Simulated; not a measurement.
Compare A (`CCC(=N)[SiH3]`) with its isomer B (`CC(=N)C[SiH3]`).

Program: an electronic-structure code. Geometries: PBE0-D4/def2-TZVP. ΔE: electronic, gas phase. CBS: MP2 limit from def2 TZ/QZ plus the TZ coupled-cluster correction, frozen cores. DFT in def2-TZVPP. B3LYP here is the variant with VWN-RPA as its local correlation; programs differ in this. One conformer a species, not always the lowest.

A:

Z-matrix (Å, degrees):
```
C
C 1 1.524
H 1 1.091 2 110.8
H 1 1.093 2 111.5 3 119.6
H 1 1.092 2 111.1 3 -120.2
C 2 1.504 1 112.8 3 -179.8
H 2 1.096 1 110.6 3 57.9
H 2 1.097 1 109.1 3 -59.6
Si 6 1.902 2 119.8 1 55.3
N 6 1.271 2 125.2 1 -123.8
H 9 1.488 6 109.8 2 -82.6
H 9 1.480 6 109.5 2 156.6
H 9 1.490 6 109.8 2 35.5
H 10 1.026 6 110.9 2 0.4
```

B:

```xyz
14

C    -1.430   -0.537    0.854
C    -0.190    0.311    0.837
N     0.556    0.537    1.838
C     0.179    0.905   -0.487
Si    1.261   -0.261   -1.501
H    -1.572   -1.018    1.823
H    -1.384   -1.309    0.080
H    -2.307    0.078    0.635
H     0.205    0.056    2.666
H     0.751    1.821   -0.326
H    -0.711    1.144   -1.077
H     2.558   -0.485   -0.817
H     0.579   -1.571   -1.682
H     1.505    0.329   -2.845
```

(1) Which isomer does CCSD(T)/CBS put lower? Give the gap. (An estimate is asked.)

(2) Give E(B) − E(A) in kJ/mol with CCSD/def2-TZVPP, B3LYP, B2PLYP, PBE-D4, MP2/def2-TZVPP, HF/def2-TZVPP, r2SCAN-D4. (An estimate is asked.)

Largest T1 diagnostic: 0.012.

Answers

(1) The program gave: B, by 35.5 kJ/mol.

(2) The program gave: CCSD/def2-TZVPP -35.4, B3LYP -35.8, B2PLYP -36.3, PBE-D4 -36.6, MP2/def2-TZVPP -38.4, HF/def2-TZVPP -37.0, r2SCAN-D4 -40.0. None reverses the order clearly.

Wall times of runs on species here (14 atoms): PBE-D4/def2-TZVPP single point (2 runs), 3.8 to 4 s each; PBE0-D4/def2-TZVPP single point (2 runs), 5.5 s each; r2SCAN-D4/def2-TZVPP single point (2 runs), 7.5 s each; PBE0-D4/def2-TZVP relaxation (2 runs), 47 to 57 s each; PBE0-D4/def2-TZVP vibrational analysis, 4.3 min; CCSD(T)/def2-TZVPP single point (2 runs), 5.3 to 5.4 min each. They ran on 4 threads of Arm Neoverse V1. The hosts were shared, so the times are rough. The program was a development build.
